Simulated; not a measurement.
A geometry optimisation was started from the structure below. [GaF2]+ (intended: SMILES [F][Ga+][F]), every atom displaced at random, sigma 0.10 A.

```xyz
3

Ga     0.1101     0.0976     0.0041
F     -0.1984     1.3262    -1.1103
F      0.0883    -1.4238     1.1062
```
Charge +1, spin multiplicity 1.

The numbers are results of PBE-D3(BJ)/def2-TZVP, restricted as run, not measurements.

After 4 energy evaluations the energy has fallen by 11.7 kcal/mol and the intended bonds are there. The end point (D∞h): minimum.

Final geometry:
```xyz
3

Ga     0.0001     0.0000     0.0000
F     -0.1360     1.3041    -1.0511
F      0.1359    -1.3041     1.0511
```

Bonds are judged by distance (1.2 times the sum of covalent radii, 1.32 for bridging hydrogen, 1.5 where pieces are held stiffly; atoms across a flat four-ring of two O, N, S or halogen bridges, and doubly bridged s-block atoms, are not joined).
